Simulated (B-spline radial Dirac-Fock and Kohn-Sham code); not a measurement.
**X-ray scattering factor of Ac¹²⁺**

System: the Ac¹²⁺ ion, [Xe] 4f14 5d9.

Input of the calculation (task.json; shells as n, l, electrons):

```json
{"items": [{
  "Z": 89,
  "q": 12,
  "cfg": [[1, 0, 2], [2, 0, 2], [2, 1, 6], [3, 0, 2], [3, 1, 6], [3, 2, 10], [4, 0, 2], [4, 1, 6], [4, 2, 10], [4, 3, 14], [5, 0, 2], [5, 1, 6], [5, 2, 9]],
  "A": 227,
  "rrms": 5.6697,
  "do": ["scatter"],
  "s": [0.0, 0.05, 0.1, 0.15, 0.2, 0.25, 0.3, 0.35, 0.4, 0.45, 0.5, 0.6, 0.7, 0.8, 0.9, 1.0, 1.1, 1.2, 1.4, 1.6, 1.8, 2.0, 2.5, 3.0, 3.5, 4.0, 5.0, 6.0],
  "pz": [0, 0.1, 0.2, 0.3, 0.4, 0.5, 0.6, 0.8, 1.0, 1.2, 1.4, 1.6, 1.8, 2.0, 2.5, 3.0, 4.0, 5.0, 7.0, 10.0, 15.0, 20.0, 30.0, 40.0, 60.0, 100.0],
  "hv_scatter": [2000, 5000, 8047.8, 10000, 17479.3, 50000, 100000, 500000]
}]}
```

Command: `python xray_run.py task.json out`

Level of theory: Dirac-Fock orbitals of the configuration average with a finite nucleus; a radial finite-basis atomic code. f₀ is the Fourier transform of the spherical electron density, S the Waller-Hartree incoherent function, and s = sin θ/λ.

```tsv
s (Å⁻¹)	f₀	S
0	77.000	0.000
0.05	76.644	0.307
0.1	75.599	1.187
0.15	73.925	2.536
0.2	71.719	4.211
0.25	69.097	6.070
0.3	66.187	7.999
0.35	63.115	9.924
0.4	59.995	11.811
0.45	56.920	13.654
0.5	53.963	15.456
0.6	48.573	18.963
0.7	43.978	22.325
0.8	40.109	25.468
0.9	36.810	28.327
1	33.922	30.878
1.1	31.326	33.146
1.2	28.955	35.184
1.4	24.795	38.784
1.6	21.409	41.982
1.8	18.794	44.906
2	16.854	47.601
2.5	13.857	53.387
3	11.815	57.753
3.5	9.925	60.922
4	8.243	63.302
5	5.987	66.733
6	4.908	69.117
```

f₀ starts at the number of electrons, 77, and has fallen to half at s ≈ 0.85 Å⁻¹. The sum of ⟨r²⟩ over the electrons is 19.41 bohr².
